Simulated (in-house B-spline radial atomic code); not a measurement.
Removing one electron from Og CVII (Og106+)

Closed shell [Ne] 3s2. Computed with a B-spline radial code for spherical atoms: Koopmans values of Dirac-Hartree-Fock plus a diagonal self-energy, in second order or with its direct term screened (direct RPA, with the hole-particle interaction, or full time-dependent Hartree-Fock), linearised in energy; no-pair Dirac-Coulomb Hamiltonian, finite nucleus. Shifts add to the Koopmans value (the ΔSCF shift is orbital relaxation alone); the final value takes TDHF screening with Breit and QED.

The configuration is carried over from the isoelectronic series.

Command:
```bash
python run_mb.py task.json out
```
Settings (nuclear radius in fm, box in bohr, cutoff in hartree):
```
basis_form          2
Z                   118
core_configuration  [Ne] 3s2
rms_radius          6.13519
mass_number         295
speed_of_light      137.036
box_radius          1.514
lmax                7
intervals           54
virtual_cutoff      55696.0
```

Cost of the run: 2.8 s on 1 thread of Intel(R) Xeon(R) Platinum 8488C, with other jobs on the host.

Energies in eV:

```tsv
subshell	Koopmans	ΔSCF shift	second order	direct RPA	hole-particle	TDHF	Breit + QED	final
3s1/2	23414.83	-0.470	?	?	?	?	?	?
```

What does the self-energy do to 3s1/2?

It shifts the removal energy by 4.368 eV in second order, 3.923 with direct RPA, 4.385 with the hole-particle term and 4.324 with TDHF screening (quasi-particle weight 0.997); Breit and QED add -74.729 eV. The final value is 23344.43 eV.
